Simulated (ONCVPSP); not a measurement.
# In (Z = 49): ONCV pseudisation with PBEsol, scalar-relativistic reference atom.

```json
{"Element": "In", "Generator": "ONCVPSP 4.0.1", "Type": "optimised norm-conserving Vanderbilt (ONCV)", "Functional": "PBEsol", "Relativity": "scalar-relativistic", "Frozen core": "[Kr] 4d10", "Valence charge": "3", "Reference configuration": "5s1.5 (charge +1.5)", "Partial waves": "5s: rc 1.85 bohr, ncon 4, nbas 8, qcut 3.2 1/bohr, 2 projectors, debl 0.8 Ha; p scattering state at 0.2 Ha: rc 1.70 bohr, ncon 5, nbas 7, qcut 4.2 1/bohr, 2 projectors, debl 0.4 Ha; d scattering state at 0.05 Ha: rc 1.70 bohr, ncon 3, nbas 6, qcut 5 1/bohr, local", "Local potential": "the d channel", "Core correction": "Teter function, fcfact 4.75, rcfact 1.65"}
```

All-electron outer shells of the reference configuration (PBEsol, scalar-relativistic, ld1.x):

```csv
shell,level (eV),outermost node (bohr),outermost maximum (bohr)
4d,-31.18,0.40,0.94
5s,-19.25,1.02,2.08
```

(1) Does this generation succeed?

Results:

(1) No. ONCVPSP 4.0.1 stopped with "test_data: must have ncon+3 <= nbas <= ncon+5, l= 1": the input breaks a rule of the program on the basis size: nbas must lie between ncon + 3 and ncon + 5.

Time and hardware: the ONCVPSP run behind this lasted 0.01 s of wall time on one thread (processor not recorded).
